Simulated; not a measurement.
All-electron atom: P10+ in [He] 2s2 2p1 (the NIST ground configuration). Calculated with a radial shooting solver on a logarithmic mesh with Libxc functionals: scalar-relativistic Kohn-Sham, B86b exchange with PBE correlation, spin-polarised, spherical densities, point nucleus; open shells are filled with parallel spins first.

Normalised radial functions P(r) = r R(r), r in bohr:

```
   r/bohr * 1s up, o 1s down (the largest magnitude, 2.8, reaches the edge; | marks zero, & curves that meet)
 0.006584 |            &
 0.007247 |              &
 0.008042 |               &
 0.008852 |                &
 0.009744 |                  &
  0.01073 |                    &
  0.01181 |                     &
    0.013 |                       &
  0.01442 |                         &
  0.01587 |                           &
  0.01747 |                             &
  0.01923 |                               &
  0.02117 |                                  &
   0.0233 |                                    &
  0.02586 |                                      &
  0.02846 |                                         &
  0.03133 |                                           &
  0.03449 |                                             &
  0.03796 |                                               &
  0.04212 |                                                 &
  0.04637 |                                                   &
  0.05104 |                                                    &
  0.05618 |                                                     &
  0.06185 |                                                      &
  0.06808 |                                                      &
  0.07554 |                                                      &
  0.08315 |                                                     &
  0.09153 |                                                   &
   0.1007 |                                                 &
   0.1109 |                                               &
   0.1221 |                                            &
   0.1355 |                                        &
   0.1491 |                                    &
   0.1641 |                                &
   0.1807 |                           &
   0.1989 |                       &
   0.2207 |                  &
   0.2429 |               &
   0.2674 |           &
   0.2943 |        &
    0.324 |      &
   0.3566 |    &
   0.3957 |  &
   0.4356 | &
   0.4794 |&
   0.5278 |&
   0.5809 &
   0.6395 &
   0.7096 &
    0.781 &
   0.8597 &
   0.9464 &
    1.042 &
    1.147 &
    1.272 &
    1.401 &
    1.542 &
```

1s up: eigenvalue -2498.4 eV, 0 radial nodes, <r> = 0.103 bohr, 90 % of the charge inside 0.184 bohr. 1s down: eigenvalue -2495.2 eV, 0 radial nodes, <r> = 0.103 bohr, 90 % of the charge inside 0.184 bohr.

The calculation behind this took 0.07 s of wall time on one thread (processor not recorded).
